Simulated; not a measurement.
`CB(C)BN` and `BB(C)C` differ in one atom or group.

PBE0-D4/def2-TZVP geometries, multiplicity 1. Each molecule was computed in one conformer, which needn't be the lowest.

```json
{"property": "LUMO energy (PBE0/def2-TZVPP) / eV", "`CB(C)BN`": "-0.45"}
{"property": "HOMO energy (PBE0/def2-TZVPP) / eV", "`CB(C)BN`": "-7.14"}
{"property": "HOMO–LUMO gap (B3LYP/def2-TZVPP) / eV", "`CB(C)BN`": "6.31"}
{"property": "HOMO–LUMO gap (ωB97M-V/def2-TZVPP) / eV", "`CB(C)BN`": "10.77"}
{"property": "size of the dipole moment (ωB97M-V/def2-TZVPP) / D", "`CB(C)BN`": "1.62"}
{"property": "LUMO energy (ωB97M-V/def2-TZVPP) / eV", "`CB(C)BN`": "1.38"}
```

(1) What does the change do to each property? (An estimate is asked.)

## Answers

(1) The program gave:
```
                                          property  `BB(C)C`  shift
                LUMO energy (PBE0/def2-TZVPP) / eV     -1.45  -1.00
                HOMO energy (PBE0/def2-TZVPP) / eV     -7.67  -0.53
             HOMO–LUMO gap (B3LYP/def2-TZVPP) / eV      5.83  -0.48
           HOMO–LUMO gap (ωB97M-V/def2-TZVPP) / eV     10.38  -0.39
size of the dipole moment (ωB97M-V/def2-TZVPP) / D      0.68  -0.94
             LUMO energy (ωB97M-V/def2-TZVPP) / eV      0.43  -0.95
```

With PBE0 the HOMO falls by 0.53 eV and the LUMO falls by 1.00 eV, so the gap narrows by about 0.47 eV. PBE moves the HOMO by -0.53 eV and ωB97M-V by -0.56 eV. Dipoles are sizes alone; their direction can turn.

B3LYP here is the variant with VWN-RPA as its local correlation; programs differ in this.

Positive LUMOs are unbound, so they and the gaps depend on the basis.

Wall times of runs on species here (12 to 14 atoms): PBE0-D4/def2-TZVPP single point (2 runs), 2.2 to 2.7 s each on 2 to 4 threads; B97M-V/def2-TZVPP single point, 9.5 s on 2 threads; wB97M-V/def2-TZVPP single point (2 runs), 9 to 12 s each on 2 to 4 threads; PBE0-D4/def2-TZVP relaxation (2 runs), 22 to 23 s each on 2 to 4 threads; PBE0-D4/def2-TZVP vibrational analysis, 2.4 min on 2 threads. The processor was Arm Neoverse V2. The hosts were shared with other jobs. The program was a development build.
